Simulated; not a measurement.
All-electron atom: the mendelevium ion Md3+ in [Rn] 5f12 (the NIST ground configuration). All-electron calculation, Dirac Kohn-Sham, HCTH/407, spin-unpolarised, spherical densities, finite nucleus; open shells fill j = l - 1/2 first; Fermi nuclear charge, rms radius 5.89 fm (estimated from 0.836 A^(1/3) + 0.57 fm). Program: a radial shooting solver on a logarithmic mesh with Libxc functionals.

X-ray form factor f0, the Fourier transform of the density (f0(0) = 98):

| sin(theta)/lambda (1/angstrom) | f0 (electrons) |
|---|---|
| 0.05 | 97.144 |
| 0.1 | 94.707 |
| 0.15 | 91.041 |
| 0.2 | 86.602 |
| 0.25 | 81.832 |
| 0.3 | 77.076 |
| 0.4 | 68.387 |
| 0.5 | 61.186 |
| 0.6 | 55.313 |
| 0.8 | 46.333 |
| 1 | 39.736 |
| 1.25 | 33.476 |
| 1.5 | 28.456 |
| 2 | 20.795 |

Timing: the calculation behind this took 0.22 s of wall time on one thread (processor not recorded).
